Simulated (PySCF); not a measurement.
How exact exchange moves a shielding

Molecule: SMILES C[SiH2][C@H](F)[GeH3], C2H9FGeSi.

Numbering as in the mapped SMILES `[CH3:1][SiH2:2][C@H:3]([F:4])[GeH3:5]` (H(Xn): hydrogen on atom n). Ha(Si2) is pro-R; Hb(Si2) is pro-S.

GIAO shieldings (ppm, equivalent atoms averaged) in PySCF on the PBE0-D3(BJ)/def2-SVP geometry, basis pcSseg-1, gas phase, non-relativistic:

```csv
functional,exact exchange (%),σ(C3),σ(Si2),σ(F4),σ(Ge5)
BLYP,0,88.0,362.8,443.5,1487.3
BP86,0,94.4,372.4,446.5,1502.5
PBE,0,95.0,373.6,445.8,1508.8
B3LYP,20,96.2,375.2,460.8,1529.4
mPW1PW91,25,103.7,386.8,466.2,1551.4
BHandHLYP,50,106.6,393.4,481.8,1592.6
HF,100,122.5,425.4,509.2,1692.1
```

(1) Fit each shielding as a line in the percentage of exact exchange.

(2) What does the line predict for PBE0 (25 %), and what does the run give?

Answers

(1) σ(C3) = 92.6 + 0.30 x (rms 2.7 ppm); σ(Si2) = 368.9 + 0.55 x (rms 4.2 ppm); σ(F4) = 446.8 + 0.65 x (rms 2.3 ppm); σ(Ge5) = 1498.4 + 1.92 x (rms 6.9 ppm). The functionals also differ in their semilocal parts, which the line can't hold; Hartree–Fock has no correlation at all.

(2) σ(C3): 100.1 predicted, 104.6 computed; σ(Si2): 382.6 predicted, 388.4 computed; σ(F4): 463.1 predicted, 466.2 computed; σ(Ge5): 1546.4 predicted, 1559.6 computed ppm.

Cost: 8 timed runs behind this (inputs of 14 atoms) took 15 to 37 s of wall time each (median 21 s), on one thread of Arm Neoverse N1 or Arm Neoverse V1. For example: BHandHLYP/pcSseg-1 NMR shielding, 15 s; mPW1PW91/pcSseg-1 NMR shielding, 15 s; BLYP/pcSseg-1 NMR shielding, 37 s; PBE/pcSseg-1 NMR shielding, 37 s. Each time covers all that its run computed. The hosts were shared with other jobs.
